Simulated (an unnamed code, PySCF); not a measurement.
Reaction R1 + R2 → P1, each structure at its B3LYP-D3(BJ)/def2-TZVP stationary point, reached from a drawn start (curvature not checked).
R1: H2O (SMILES O), charge 0, multiplicity 1.
R2, H4O2 (SMILES O.O) (charge 0, multiplicity 1):
```xyz
6

O     -1.085    -0.213     0.571
H     -1.464     0.639     0.813
H     -1.687    -0.591    -0.079
O      1.444     0.279    -0.753
H      0.638     0.067    -0.254
H      2.155    -0.182    -0.297
```
P1, H6O3 (SMILES O.O.O) (charge 0, multiplicity 1):
```xyz
9

O     -0.9862    -0.2238     1.2496
H     -1.1701    -0.0108     0.3124
H     -1.4750    -1.0286     1.4452
O      1.5859     0.0948     0.2323
H      0.8661    -0.1097     0.8616
H      2.2038    -0.6410     0.2737
O     -0.6119     0.3616    -1.4390
H     -0.7266     1.2417    -1.8105
H      0.3139     0.3160    -1.1255
```

P less R. No zero-point or thermal terms. One arrangement of each flexible species, with no search for the lowest. No counterpoise correction.

Codes used: the unnamed code with Gaussian orbitals; PySCF for the D3/D4 terms. All values are computed, each at the level named.

**Question.** One of these levels gives -27.0 kJ/mol for the reaction energy. Name it.
A. r2SCAN-D3(BJ)/def2-TZVPPD
B. revPBE-D3(BJ)/def2-TZVPPD
C. SVWN5/def2-TZVPPD
D. HF/aug-cc-pVDZ

**Answer.** D, HF/aug-cc-pVDZ. The others give -77.4 (SVWN5/def2-TZVPPD), -40.2 (revPBE-D3(BJ)/def2-TZVPPD), -50.0 (r2SCAN-D3(BJ)/def2-TZVPPD)
